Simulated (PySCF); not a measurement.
Here is a job for PySCF.
```python
from pyscf import gto, scf, solvent

mol = gto.M(
    atom='''
B     0.288346    0.134802   -0.443729
F     1.124171   -0.322490   -1.384166
N    -0.154774   -0.764108    0.524353
C    -1.046302   -0.498793    1.631244
C     0.270254   -2.153131    0.508001
H    -1.939657   -1.125128    1.552039
H    -0.546544   -0.727350    2.577008
H    -1.353354    0.544483    1.644652
H     0.793717   -2.394587    1.436796
H    -0.599831   -2.808453    0.415874
H     0.936749   -2.328198   -0.330731
S    -0.134782    1.895646   -0.597878
H    -0.954130    1.997594    0.440602
''',
    basis='6-31g',
    charge=0,
    spin=0,
    verbose=4,
)

mf = scf.RHF(mol)
mf = mf.ddCOSMO()
mf.with_solvent.eps = 19.264
mf.kernel()
```

Task: Predict the total energy from PySCF with HF/6-31G, ddCOSMO(2-propanol).

Result: -655.8910 Eh

Task: What HOMO-LUMO gap does HF/6-31G, ddCOSMO(2-propanol) give?

Result: 14.89 eV

Task: Predict the Mulliken (on the basis functions themselves) charges in atom order from HF/6-31G, ddCOSMO(2-propanol).

Result: B1 0.77, F2 -0.47, N3 -0.83, C4 -0.22, C5 -0.24, H6 0.18, H7 0.18, H8 0.17, H9 0.17, H10 0.17, H11 0.19, S12 -0.15, H13 0.07

Task: Give the dipole moment at the level HF/6-31G, ddCOSMO(2-propanol).

Result: 5.23 D

Task: Predict the number of basis functions from HF/6-31G, ddCOSMO(2-propanol).

Result: 72
